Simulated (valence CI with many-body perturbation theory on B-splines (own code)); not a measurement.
# Mc³²⁺: calculated level list

Calculated by configuration interaction combined with many-body perturbation theory (CI+MBPT): five valence electrons over a frozen Dirac-Fock core [Xe] 4f14 5d10, radial functions for each j: 7 s, 7 p, 7 d, 7 f, 4 g, 2 h, with the one-electron correlation potential Σ1, the two-electron term Σ2, the three-electron term Σ3, Breit, model QED; selected CI, second order for the rest, scaled by the run's own slope (own B-spline code, finite nucleus).

The last digits are not significant, and no measured levels were compared; by estimate large intervals hold to a few tenths of a per cent, small ones and those within an open d or f shell to about a per cent. Among the levels kept, up to 990 cm⁻¹ of a level comes from second order outside the variational space, and about a tenth of that is noise between levels of different J, which matters for small intervals. The start configuration was taken from a lighter ion of the sequence.

Levels 181 to 210 of 210, with energies above the lowest level, (5f5/2^5) J=5/2. "Leading %" is the weight of the configuration and term that name the level; weights of strongly mixed levels are sums over their largest components and can fall short. In the jj column 3d3/2^4 stands for four electrons in 3d with j = 3/2. Lifetimes count E1, E2, E3, M1 and M2 decay at the calculated energies, and are blank where another channel may lead or the interval is too uncertain; long ones can be off by a factor of two.

```csv
No.,Configuration,Term,J,E (eV),Leading %,Lifetime,Leading jj,Second component
181,5f5,2P°,3/2,34.415,30,6.86 μs,5f5/2^2 5f7/2^3 (89 %),30 % 5f5 4F°
182,5f5,4H°,13/2,34.547,34,66.4 μs,5f5/2^2 5f7/2^3 (85 %),21 % 5f5 4K°
183,5f5,2H°,11/2,34.591,34,13.9 μs,5f5/2^2 5f7/2^3 (87 %),29 % 5f5 2I°
184,5f4 6s,4G,5/2,34.695,24,2.41 μs,5f5/2^2 5f7/2^2 6s (94 %),20 % 5f4 6s 4F
185,5f5,2G°,7/2,34.757,43,3.39 μs,5f5/2^2 5f7/2^3 (77 %),23 % 5f5 2F°
186,5f5,2L°,17/2,34.780,88,43.4 μs,5f5/2^2 5f7/2^3 (95 %),5 % 5f5 4L°
187,5f4 6s,4H,9/2,34.801,25,5.84 μs,5f5/2^2 5f7/2^2 6s (94 %),24 % 5f4 6s 4F
188,5f4 6s,4G,7/2,34.822,27,1.57 μs,5f5/2^2 5f7/2^2 6s (92 %),13 % 5f4 6s 4H
189,5f4 6s,2K,13/2,34.824,28,2.99 μs,5f5/2^2 5f7/2^2 6s (96 %),18 % 5f4 6s 4H
190,5f4 6s,4M,21/2,34.968,52,8.02 μs,5f5/2^2 5f7/2^2 6s (94 %),48 % 5f4 6s 2N
191,5f5,2I°,11/2,35.006,41,,5f5/2^2 5f7/2^3 (89 %),18 % 5f5 2H°
192,5f4 6s,2I,11/2,35.114,35,3.24 μs,5f5/2^2 5f7/2^2 6s (90 %),21 % 5f4 6s 4I
193,5f5,2H°,9/2,35.219,36,12.5 μs,5f5/2^2 5f7/2^3 (60 %),12 % 5f5 4H°
194,5f4 6s,6D,7/2,35.419,23,3.58 μs,5f5/2^2 5f7/2^2 6s (88 %),16 % 5f4 6s 4F
195,5f5,2F°,5/2,35.437,37,7.51 μs,5f5/2^2 5f7/2^3 (80 %),26 % 5f5 2D°
196,5f4 6s,4H,11/2,35.551,21,2.81 μs,5f5/2^2 5f7/2^2 6s (69 %),20 % 5f4 6s 2I
197,5f5,2K°,15/2,35.578,52,32.3 μs,5f5/2^2 5f7/2^3 (89 %),24 % 5f5 4K°
198,5f4 6s,2K,13/2,35.624,32,2.81 μs,5f5/2^2 5f7/2^2 6s (90 %),18 % 5f4 6s 2I
199,5f3 6s2,2K°,13/2,35.632,24,11.9 μs,5f5/2^2 5f7/2^3 (54 %),18 % 5f5 2K°
200,5f5,2D°,3/2,35.646,34,3.38 μs,5f5/2^2 5f7/2^3 (39 %),15 % 5f5 4F°
201,5f5,4G°,9/2,35.661,31,5.76 μs,5f5/2^2 5f7/2^3 (74 %),21 % 5f5 2G°
202,5f5,4G°,7/2,35.718,33,12.8 μs,5f5/2^2 5f7/2^3 (87 %),28 % 5f5 4D°
203,5f5,4F°,3/2,35.845,17,2.51 μs,5f5/2^2 5f7/2 6s^2 (47 %),17 % 5f5 4D°
204,5f4 6s,6D,5/2,35.903,30,2.07 μs,5f5/2^2 5f7/2^2 6s (79 %),19 % 5f4 6s 2D
205,5f5,4H°,7/2,35.932,19,5.53 μs,5f5/2^2 5f7/2^3 (64 %),15 % 5f3 6s2 2G°
206,5f3 6s2,4F°,5/2,35.961,42,2.35 μs,5f5/2^2 5f7/2 6s^2 (69 %),14 % 5f3 6s2 2D°
207,5f4 6s,2N,19/2,36.152,58,6.38 μs,5f5/2^2 5f7/2^2 6s (98 %),33 % 5f4 6s 2M
208,5f4 6s,2H,11/2,36.256,34,1.52 μs,5f5/2^2 5f7/2^2 6s (93 %),21 % 5f4 6s 4G
209,5f4 6s,4G,7/2,36.269,42,3.38 μs,5f5/2^2 5f7/2^2 6s (94 %),16 % 5f4 6s 4F
210,5f4 6s,4G,9/2,36.343,34,1.80 μs,5f5/2^2 5f7/2^2 6s (94 %),15 % 5f4 6s 4I
```

Where two levels of one J and parity lie close, their mixing, g and order are uncertain.

Run time: the run behind this took 21 min of wall time on one thread of Intel Xeon at 2.3 GHz. The host was shared with other jobs.
